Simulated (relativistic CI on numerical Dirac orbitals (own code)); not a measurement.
Line list: Forbidden lines, Mt LXXXIII

Method of calculation: Dirac-Coulomb-Breit CI, orbitals from a KLI potential per configuration, model QED, unscaled Slater integrals (own radial code, finite nucleus).

Configuration list (outside the closed core [Ne]): 3s2.3p6.3d9, 3s2.3p5.3d10, 3s.3p6.3d10, 3s2.3p6.3d8.4s, 3s2.3p6.3d8.4p, 3s2.3p6.3d8.4d, 3s2.3p4.3d10.4s, 3s2.3p5.3d9.4s, 3s2.3p6.3d8.4f, 3s2.3p6.3d7.4s2, 3s2.3p4.3d10.4p, 3s2.3p5.3d9.4p, 3s2.3p4.3d10.4d, 3s2.3p6.3d7.4s.4p, 3s.3p5.3d10.4s, 3s2.3p6.3d7.4s.4d, 3s2.3p5.3d9.4d, 3s2.3p6.3d8.5s, 3s2.3p6.3d7.4p2, 3s2.3p5.3d8.4s2, 3s2.3p5.3d9.4f, 3s2.3p6.3d8.5p, 3s.3p5.3d10.4p, 3s2.3p6.3d7.4p.4d, 3s.3p6.3d9.4s, 3s2.3p6.3d8.5d, 3s2.3p5.3d8.4s.4p, 3s2.3p6.3d8.5f, 3s.3p5.3d10.4d, 3s2.3p6.3d8.5g, 3s2.3p6.3d7.4d2, 3s2.3p5.3d8.4s.4d, 3s2.3p5.3d8.4p2, 3s.3p6.3d9.4p, 3p6.3d10.4s, 3s2.3p4.3d9.4s2. Levels of other configurations are missing.

```
λ vac (nm)                     Lower                          Upper  Type   A (s⁻¹)  log gf
   0.18397    3s2.3p6.3d9 2D_5/2 [1]    3s2.3p5.3d9.4f 2F_7/2 [365]    E2  9.83e+11   -2.40
   0.18410    3s2.3p6.3d9 2D_5/2 [1]    3s2.3p5.3d9.4f 2G_9/2 [364]    E2  1.82e+12   -2.03
   0.18442    3s2.3p6.3d9 2D_5/2 [1]    3s2.3p5.3d9.4f 2F_7/2 [361]    E2  6.85e+12   -1.55
   0.18449    3s2.3p6.3d9 2D_5/2 [1]    3s2.3p5.3d9.4f 2G_9/2 [360]    E2  5.13e+12   -1.58
   0.18484    3s2.3p6.3d9 2D_5/2 [1]    3s2.3p5.3d9.4f 2P_3/2 [357]    E2  6.53e+12   -1.87
   0.18489    3s2.3p6.3d9 2D_5/2 [1]    3s2.3p5.3d9.4f 2D_5/2 [355]    E2  6.72e+12   -1.68
   0.18504    3s2.3p6.3d9 2D_5/2 [1]    3s2.3p5.3d9.4f 2P_1/2 [354]    E2  7.69e+12   -2.10
   0.18539    3s2.3p6.3d9 2D_5/2 [1]    3s2.3p5.3d9.4f 2F_7/2 [352]    E2  4.64e+11   -2.72
   0.18540    3s2.3p6.3d9 2D_5/2 [1]    3s2.3p5.3d9.4f 2G_9/2 [351]    E2  2.77e+12   -1.84
   0.18554    3s2.3p6.3d9 2D_5/2 [1]    3s2.3p5.3d9.4f 2P_3/2 [349]    E2  3.97e+12   -2.09
   0.18562    3s2.3p6.3d9 2D_5/2 [1]    3s2.3p5.3d9.4f 2G_7/2 [348]    E2  5.90e+11   -2.61
   0.18568    3s2.3p6.3d9 2D_5/2 [1]    3s2.3p5.3d9.4f 2G_9/2 [347]    E2  6.18e+11   -2.50
   0.18576    3s2.3p6.3d9 2D_5/2 [1]    3s2.3p5.3d9.4f 2D_5/2 [345]    E2  2.14e+12   -2.18
   0.18577    3s2.3p6.3d9 2D_5/2 [1]    3s2.3p5.3d9.4f 2F_7/2 [344]    E2  1.60e+12   -2.18
   0.18726    3s2.3p6.3d9 2D_5/2 [1]    3s2.3p5.3d9.4f 4G_9/2 [317]    E2  2.99e+11   -2.80
   0.23297    3s2.3p6.3d9 2D_5/2 [1]     3s2.3p6.3d8.4d 4F_9/2 [82]    E2  4.29e+11   -2.46
   0.24243    3s2.3p6.3d9 2D_5/2 [1]     3s2.3p5.3d9.4p 2F_7/2 [60]    E2  5.74e+11   -2.39
   0.24260    3s2.3p6.3d9 2D_3/2 [2]    3s2.3p5.3d9.4p 2G_7/2 [109]    E2  6.29e+11   -2.35
   0.24360  3s2.3p5.3d10 2P°_3/2 [3]  3s2.3p4.3d10.4p 2D°_5/2 [246]    E2  9.78e+11   -2.28
   0.24419    3s2.3p6.3d9 2D_5/2 [1]     3s2.3p5.3d9.4p 2G_9/2 [56]    E2  5.88e+11   -2.28
```

Terms are leading LS components. Brackets give the number of a level in order of energy, since labels repeat. The list gives strong lines, with weight on those to low levels, among the lowest 400 of 5304 levels, so that lines to higher ones, which can be the strongest, are missing. Levels whose partners in the same complex of configurations lie outside the list can be far off, and so can their lines. Rates are taken at the computed energies, electric ones in the length gauge.

At this charge energies of transitions that change n are usually good to better than 1 %, and those within a shell (Δn = 0) to a few per cent.

LS names give the leading component of a level, which can be under half, so a name can repeat, a term be missing and a line seem to break the LS rules.

Time and hardware: the calculation behind this took 6.2 s of wall time on one thread (processor not recorded).
